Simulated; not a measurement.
## Relative stability

The two ends of one reaction step of C$_{2}$H$_{7}$AlS, singlet (PBE0-D4/def2-TZVP).

A:

```
11
angstrom
Al -1.4986 1.3764 0.5838
C 1.1007 -0.0807 0.1145
C 0.0867 -1.0415 -0.4814
S -1.9311 2.3938 -1.0888
H 0.8230 0.9730 -0.0474
H -1.3401 0.7219 2.0015
H 2.0718 -0.1881 -0.3734
H 1.2445 -0.2418 1.1849
H -0.1117 -0.8168 -1.5301
H -0.8806 -1.0223 0.0423
H 0.4351 -2.0738 -0.4058
```

B:

Al1  (-0.974, 1.014, 0.233)
C2  (0.540, -0.169, -0.138)
C3  (0.251, -1.665, -0.013)
S4  (-0.737, 3.186, 0.085)
H5  (0.558, 3.113, -0.269)
H6  (-2.421, 0.520, 0.650)
H7  (0.908, 0.067, -1.145)
H8  (1.360, 0.120, 0.533)
H9  (-0.538, -1.984, -0.699)
H10  (-0.082, -1.930, 0.994)
H11  (1.135, -2.272, -0.232)
(Å)

Program: an electronic-structure code. Basis: def2-TZVPP. Cores are frozen in the correlated methods. B3LYP uses VWN-RPA correlation.

Question: Which structure is lower at CCSD(T), and by how much? (Judge from chemistry; the value comes from the calculation.)

Answer: Computed: B, by 76.6 kJ/mol (electronic energy, against the other). By their contacts, A is a complex of AlHS ([AlH][S]) + C₂H₆ (CC) and B is C₂H₇AlS ([CH3][CH2][AlH][SH]).

All methods give the same order:

```json
{"method": "SPW92", "E(B) − E(A) (kJ/mol)": "-74.8"}
{"method": "PBE-D4", "E(B) − E(A) (kJ/mol)": "-66.3"}
{"method": "BLYP-D4", "E(B) − E(A) (kJ/mol)": "-59.5"}
{"method": "r2SCAN-D4", "E(B) − E(A) (kJ/mol)": "-73.3"}
{"method": "B97M-V", "E(B) − E(A) (kJ/mol)": "-69.3"}
{"method": "PBE0-D4", "E(B) − E(A) (kJ/mol)": "-76.4"}
{"method": "B3LYP-D4", "E(B) − E(A) (kJ/mol)": "-69.1"}
{"method": "r2SCAN0-D4", "E(B) − E(A) (kJ/mol)": "-79.2"}
{"method": "BHLYP-D4", "E(B) − E(A) (kJ/mol)": "-79.0"}
{"method": "CAM-B3LYP-D4", "E(B) − E(A) (kJ/mol)": "-80.5"}
{"method": "wB97X-V", "E(B) − E(A) (kJ/mol)": "-86.3"}
{"method": "wB97M-V", "E(B) − E(A) (kJ/mol)": "-77.5"}
{"method": "B2PLYP", "E(B) − E(A) (kJ/mol)": "-73.3"}
{"method": "PBE-QIDH", "E(B) − E(A) (kJ/mol)": "-82.2"}
{"method": "RPA on PBE", "E(B) − E(A) (kJ/mol)": "-75.5"}
{"method": "HF", "E(B) − E(A) (kJ/mol)": "-86.0"}
{"method": "MP2", "E(B) − E(A) (kJ/mol)": "-75.8"}
{"method": "CCSD", "E(B) − E(A) (kJ/mol)": "-81.6"}
{"method": "CCSD(T)", "E(B) − E(A) (kJ/mol)": "-76.6"}
```

No T1 diagnostic of these runs exceeds 0.014.

Labels in which every atom is bracketed show which atoms are joined, not bond orders.

For scale, one of the runs: CCSD(T)/def2-TZVPP, 244 basis functions, launched by `dft run in.yaml --threads 4 --pin off --events-out ev --progress --plain --max-ram 9574MiB`. Hardware: 4 CPU threads of an Intel Xeon, shared host. Wall time 98 s; peak host memory 4.5 GiB.
